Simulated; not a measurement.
Values are calculated unless marked as measured or tabulated.
Species: Db3+. Configuration: [Rn] 5f14 6d2.

Level of theory: scalar-relativistic Kohn-Sham, PBE, spin-polarised, spherical densities, finite nucleus; open shells are filled with parallel spins first (spin-orbit coupling, left out, can overturn this in heavy ions); Fermi nuclear charge, rms radius 5.96 fm (estimated from 0.836 A^(1/3) + 0.57 fm) (a radial shooting solver on a logarithmic mesh with Libxc functionals).

Energy parts (hartree):
| part | energy |
|---|---|
| total | -39446.4858 |
| kinetic | 49647.9835 |
| electron-nucleus | -102739.9772 |
| Hartree | 14248.0944 |
| exchange-correlation | -602.5866 |

Orbitals (lengths in bohr, moments of r in powers of bohr):
| orbital | occ. | eigenvalue (hartree) | <r^2> | <1/r> |
|---|---|---|---|---|
| 1s up | 1 | -5940.748 | 0.0001756 | 159.7 |
| 1s down | 1 | -5940.748 | 0.0001756 | 159.7 |
| 2s up | 1 | -1173.274 | 0.002575 | 37.73 |
| 2s down | 1 | -1173.273 | 0.002575 | 37.73 |
| 2p up | 3 | -919.8388 | 0.002515 | 28.72 |
| 2p down | 3 | -919.8373 | 0.002515 | 28.72 |
| 3s up | 1 | -309.1207 | 0.01660 | 13.66 |
| 3s down | 1 | -309.1204 | 0.01660 | 13.66 |
| 3p up | 3 | -240.7537 | 0.01901 | 11.20 |
| 3p down | 3 | -240.7533 | 0.01901 | 11.20 |
| 3d up | 5 | -193.3261 | 0.01607 | 10.19 |
| 3d down | 5 | -193.3252 | 0.01607 | 10.19 |
| 4s up | 1 | -85.48329 | 0.07467 | 5.990 |
| 4s down | 1 | -85.48213 | 0.07467 | 5.990 |
| 4p up | 3 | -63.28741 | 0.09123 | 5.039 |
| 4p down | 3 | -63.28637 | 0.09123 | 5.039 |
| 4d up | 5 | -45.21002 | 0.09841 | 4.531 |
| 4d down | 5 | -45.20874 | 0.09840 | 4.531 |
| 4f up | 7 | -27.53326 | 0.09104 | 4.187 |
| 4f down | 7 | -27.53211 | 0.09104 | 4.187 |
| 5s up | 1 | -21.23874 | 0.2971 | 2.803 |
| 5s down | 1 | -21.23586 | 0.2971 | 2.803 |
| 5p up | 3 | -14.01040 | 0.3899 | 2.345 |
| 5p down | 3 | -14.00813 | 0.3899 | 2.345 |
| 5d up | 5 | -7.66031 | 0.5164 | 1.982 |
| 5d down | 5 | -7.65819 | 0.5161 | 1.983 |
| 5f up | 7 | -1.86471 | 0.9610 | 1.465 |
| 5f down | 7 | -1.85513 | 0.9468 | 1.472 |
| 6s up | 1 | -4.08431 | 1.377 | 1.207 |
| 6s down | 1 | -4.06573 | 1.366 | 1.212 |
| 6p up | 3 | -2.35989 | 2.202 | 0.9242 |
| 6p down | 3 | -2.32110 | 2.174 | 0.9317 |
| 6d up | 2 | -1.02918 | 4.827 | 0.6114 |
| 6d down | 0 | -0.97195 | 4.817 | 0.6140 |
| 7s up | 0 | -1.06729 | 7.678 | 0.4814 |
| 7s down | 0 | -1.01196 | 7.687 | 0.4792 |
| 7p up | 0 | -0.72699 | 12.80 | 0.3699 |

The highest occupied level is 6d up at -28.006 eV. The configuration is held as typed, so some empty levels lie below it. Summed over all electrons, <r^2> = 50.26 bohr^2, which gives a Langevin (diamagnetic) susceptibility term of -39.8 x 10^-6 cm^3/mol. The electron density at the nucleus is 2.137e+07 e/bohr^3 (large components only). The spin density at the nucleus is -62.09 e/bohr^3 (1s -0.13, 2s -2.70, 3s 1.07, 4s 1.43, 5s 0.97, 6s -62.73).

Run time: the run behind this took 0.33 s on one thread (processor not recorded).
